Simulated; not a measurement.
F4Te, triplet, at a GFN2-xTB geometry (triplet set on purpose: the unstretched molecule is a closed-shell singlet, but with one bond this long the triplet and the open-shell singlet lie close together) (all electrons, no relativity), with bond 2-1 at 1.8 times its length.

Input for the program:
Input:
```yaml
crystal:
  periodic: [false, false, false]
  atoms:
    - {symbol: Te, position_ang: [-0.01212984, 0.00717280, 0.04829380]}
    - {symbol: F, position_ang: [-0.25533275, 3.25924047, 1.84916658]}
    - {symbol: F, position_ang: [0.21441232, -1.52023906, -1.22691457]}
    - {symbol: F, position_ang: [-0.48009114, -1.44291290, 1.44888990]}
    - {symbol: F, position_ang: [0.48300493, 1.10783207, -1.54978487]}
basis:
  gaussian:
    orbitals: STO-3G
hamiltonian:
  xc: pbe
magnetization: {spin_polarized: true, initial_magnetization: 2}
```

Task: What is the computed total energy (PBE/STO-3G)?

Result: -6941.5400 Eh

Task: Predict the number of basis functions from PBE/STO-3G.

Result: 47
